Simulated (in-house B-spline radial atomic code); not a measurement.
Orbital energies and mean radii along the 37-electron series, configuration [Kr] 4d1. The effective charge is n√(-2ε), a non-relativistic measure. Computed with a radial B-spline atomic code at the basis-set limit: Dirac-Hartree-Fock, average of the configuration, finite nuclei.

For ions that NIST doesn't list, the configuration is carried over from the isoelectronic series.

| ion | Z | energy of 4p3/2 (Eh) | mean radius of 4p3/2 (bohr) | energy of 4d3/2 (Eh) | mean radius of 4d3/2 (bohr) | effective charge of 4p3/2 |
| --- | --- | --- | --- | --- | --- | --- |
| Bh70+ | 107 | -200.93 | 0.25469 | -190.27 | 0.24114 | 80.186 |
| Hs71+ | 108 | -206.25 | 0.25153 | -195.43 | 0.23802 | 81.24 |
| Mt72+ | 109 | -211.64 | 0.24843 | -200.66 | 0.23496 | 82.295 |
| Ds73+ | 110 | -217.11 | 0.2454 | -205.97 | 0.23197 | 83.351 |
| Rg74+ | 111 | -222.65 | 0.24244 | -211.35 | 0.22905 | 84.408 |
| Cn75+ | 112 | -228.26 | 0.23954 | -216.8 | 0.2262 | 85.466 |
| Fl77+ | 114 | -239.72 | 0.23393 | -227.93 | 0.22068 | 87.584 |
| Mc78+ | 115 | ? | ? | ? | ? | ? |
| Lv79+ | 116 | ? | ? | ? | ? | ? |
| Ts80+ | 117 | ? | ? | ? | ? | ? |
| Og81+ | 118 | -263.53 | 0.22337 | -251.09 | 0.21032 | 91.831 |

Fill in the row of Mc78+.

energy of 4p3/2 (Eh): -245.55; mean radius of 4p3/2 (bohr): 0.23121; energy of 4d3/2 (Eh): -233.61; mean radius of 4d3/2 (bohr): 0.218; effective charge of 4p3/2: 88.644.

Fill in the row of Lv79+.

energy of 4p3/2 (Eh): -251.47; mean radius of 4p3/2 (bohr): 0.22854; energy of 4d3/2 (Eh): -239.36; mean radius of 4d3/2 (bohr): 0.21539; effective charge of 4p3/2: 89.705.

Fill in the row of Ts80+.

energy of 4p3/2 (Eh): -257.46; mean radius of 4p3/2 (bohr): 0.22593; energy of 4d3/2 (Eh): -245.19; mean radius of 4d3/2 (bohr): 0.21283; effective charge of 4p3/2: 90.768.

How does the screening of 4p3/2 change?

Z less the effective charge goes from 26.81 at Z = 107 to 26.17 at Z = 118.

Cost: 11 timed runs behind this needed 0.45 to 1.1 s of wall time each (median 0.65 s), on one thread (processor not recorded).
